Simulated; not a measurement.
Gas-phase electronic energies from the program, PBE0-D4/def2-TZVP geometries. CCSD(T)/CBS is the MP2 limit (def2-TZVPP, def2-QZVPP) plus CCSD(T) − MP2 in def2-TZVPP, frozen cores. This one scheme is used for every species. Functionals use def2-TZVPP. B3LYP here is the variant with VWN-RPA as its local correlation; programs differ in this. One conformer a species, not always the lowest.

`CCB(N)O` + `CNBCl` → `CCN(C)BCl` + `NBO`  (substitution at a C–B bond)

Problem. Is it downhill or uphill in electronic energy at CCSD(T)/CBS, and by how much? (Best estimate.)

Solution. The calculation gave: Uphill: ΔE = +0.44 eV.

Problem. What do these levels give: B3LYP-D4, r2SCAN, B3LYP, HF/def2-TZVPP, CCSD/def2-TZVPP, CCSD/CBS(def2)? (Estimate.)

Solution. Computed: B3LYP-D4 0.43, r2SCAN 0.49, B3LYP 0.50, HF/def2-TZVPP 0.53, CCSD/def2-TZVPP 0.45, CCSD/CBS(def2) 0.46 eV.

Largest T1 diagnostic among the species: 0.012.

In def2-TZVPP, CCSD(T) changes the Hartree–Fock value by −0.11 eV (the triples alone add −0.03 eV) and MP2 changes it by −0.13 eV. The D4 term adds −0.07 eV with B3LYP and −0.04 eV with PBE0; it sums over pairs of atoms, weighted by their polarisabilities, and B3LYP, whose exchange is more repulsive, gets the larger term.

Wall-clock times of runs on species here (7 to 15 atoms): PBE0-D4/def2-TZVPP single point (4 runs), 1.6 to 20 s each on 2 to 4 threads, plus one NVIDIA H100 GPU for one of the runs; PBE0-D4/def2-TZVP vibrational analysis (3 runs), 62 s to 2 min each on 2 to 4 threads. The processor was AMD EPYC 7R13 (where recorded). Some hosts and some GPUs were shared, and the program was a development build.
